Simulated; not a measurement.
Reactions of `C[SiH]([AlH2])Cl`.

Gas-phase electronic energies from the program, PBE0-D4/def2-TZVP geometries. CCSD(T)/CBS is the MP2 limit (def2-TZVPP, def2-QZVPP) plus CCSD(T) − MP2 in def2-TZVPP, frozen cores. This one scheme is used for every species. Elements past krypton have def2 core potentials. For Sn outer-core shells are correlated without core-valence functions, which leaves a few kJ/mol of doubt a bond. Each species was taken in one conformer, which may not be the lowest.

**Question.** Order these by ΔE at CCSD(T)/CBS, lowest first. (An estimate is asked.)
A. `C[SiH]([AlH2])Cl` + `N=C=O` → `C[SiH](Cl)N=C=O` + `[AlH3]`
B. `C[SiH]([AlH2])Cl` + `[CH2]1[O][SnH2]1` → `[CH3][SnH]1[CH2][O]1` + `[AlH2][SiH2]Cl`
C. `C[SiH]([AlH2])Cl` + H₂ → `C[SiH2]Cl` + `[AlH3]`
D. `C[SiH]([AlH2])Cl` + CH₃SH → `C[S][AlH2]` + `C[SiH2]Cl`
E. `C[SiH]([AlH2])Cl` + `C=N` → `C=N[SiH](C)Cl` + `[AlH3]`
F. `C[SiH]([AlH2])Cl` + `O[Si](O)(O)O` → `O[Si](O)(O)[O][AlH2]` + `C[SiH2]Cl`

**Answer.** F (-40.7 kcal/mol), D (-29.4 kcal/mol), A (-25.1 kcal/mol), E (-14.1 kcal/mol), C (-5.4 kcal/mol), B (+1.7 kcal/mol).

Largest T1 diagnostic: 0.019, for `[CH2]1[O][SnH2]1`.

Wall-clock times of runs on species here (2 to 11 atoms): PBE0-D4/def2-TZVPP single point (15 runs), 0.05 to 7 s each; PBE0-D4/def2-TZVP vibrational analysis (13 runs), 0.15 s to 6 min each. They ran on 2 to 4 threads of various AMD EPYC, Arm Neoverse and Intel Xeon processors (where recorded). Some hosts were shared, and the program was a development build.
